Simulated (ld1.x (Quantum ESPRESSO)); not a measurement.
# PBE ultrasoft dataset for Os (Z = 76), scalar-relativistic all-electron reference.

The input file (ld1.x (Quantum ESPRESSO) 7.5):

```
&input
   title='Os', zed=76., rel=1, dft='PBE', iswitch=3,
   config='[Xe] 4f13.5 5d6.5 6s2 6p0',
   nld=4, rlderiv=3.55, eminld=-6.0, emaxld=5.0, deld=0.02
 /
 &inputp
   pseudotype=3, tm=.true., lloc=-1, rcloc=1.45,
   nlcc=.false.,
   which_augfun='PSQ', rmatch_augfun=0.65,
   file_pseudopw='Os.UPF', file_wfcaegen='ae.wfc', file_wfcncgen='nc.wfc', file_beta='beta', file_chi='chi', file_wfcusgen='us.wfc'
 /
8
6S  1  0   2.00   0.00  1.45  1.95  0.0
6S  1  0   0.00   1.70  1.45  1.95  0.0
6P  2  1   0.00   0.00  2.70  3.25  0.0
6P  2  1   0.00   1.20  2.70  3.25  0.0
5D  3  2   6.50   0.00  1.55  1.75  0.0
5D  3  2   0.00   0.05  1.55  1.75  0.0
4F  4  3  13.50   0.00  0.85  1.10  0.0
4F  4  3   0.00  -2.30  0.85  1.10  0.0
 &test
   configts(1)='4f13.5 5d6.5 6s2 6p0'
 /
```

Command:

```bash
ld1.x < Os.in > Os.out
```

Resulting log (shortened: banner, matrices, multipoles, cross overlaps and the repeated all-electron block are left out):

```
[... start of the log left out ...]
     s(3S/3S) =  1.000000  <r> =   0.1939  <r2> =    0.0430  r(max) =   0.1794
     s(3P/3P) =  1.000000  <r> =   0.1945  <r2> =    0.0439  r(max) =   0.1772
     s(4S/4S) =  1.000000  <r> =   0.4314  <r2> =    0.2100  r(max) =   0.4042
     s(4P/4P) =  1.000000  <r> =   0.4588  <r2> =    0.2393  r(max) =   0.4250
     s(3D/3D) =  1.000000  <r> =   0.1762  <r2> =    0.0364  r(max) =   0.1450
     s(5S/5S) =  1.000000  <r> =   0.9992  <r2> =    1.1208  r(max) =   0.9110
     s(5P/5P) =  1.000000  <r> =   1.1587  <r2> =    1.5206  r(max) =   1.0195
     s(4D/4D) =  1.000000  <r> =   0.4877  <r2> =    0.2752  r(max) =   0.4357
     s(4F/4F) =  1.000000  <r> =   0.5498  <r2> =    0.3713  r(max) =   0.4042
     s(5D/5D) =  1.000000  <r> =   1.7704  <r2> =    3.7846  r(max) =   1.3255
     s(6S/6S) =  1.000000  <r> =   2.9579  <r2> =   10.0351  r(max) =   2.4455
     s(6P/6P) =  1.000000  <r> =   4.6869  <r2> =   26.1393  r(max) =   3.5140

     ------------------------ End of All-electron run ------------------------

     --------------------- Generating US pseudopotential ---------------------

      Generating local potential from pseudized AE potential:
      Matching radius rcloc =   1.4500

      Local pseudo, rcloc= 1.447 Estimated cut-off energy=    12.09 Ry
      Wfc-us  6S rcutus= 1.953  Estimated cut-off energy=    31.11 Ry
      Wfc-us  6S rcutus= 1.953  Estimated cut-off energy=    12.82 Ry
      Wfc-us  6P rcutus= 3.220  Estimated cut-off energy=     7.11 Ry
      Wfc-us  6P rcutus= 3.220  Estimated cut-off energy=    10.26 Ry
      Wfc-us  5D rcutus= 1.767  Estimated cut-off energy=    36.67 Ry
      Wfc-us  5D rcutus= 1.767  Estimated cut-off energy=    38.42 Ry
      Wfc-us  4F rcutus= 1.099  Estimated cut-off energy=   135.14 Ry
      Wfc-us  4F rcutus= 1.099  Estimated cut-off energy=   213.96 Ry

 %%%%%%%%%%%%%%%%%%%%%%%%%%%%%%%%%%%%%%%%%%%%%%%%%%%%%%%%%%%%%%%%%%%%%%%%%%%%%%
     Error in routine find_q (1):
     too many iterations
 %%%%%%%%%%%%%%%%%%%%%%%%%%%%%%%%%%%%%%%%%%%%%%%%%%%%%%%%%%%%%%%%%%%%%%%%%%%%%%

     stopping ...
```

The run stopped because no Bessel wave vectors were found that match the logarithmic derivative at the chosen radius.

The run took about 0.23 s on one core of a shared server CPU.
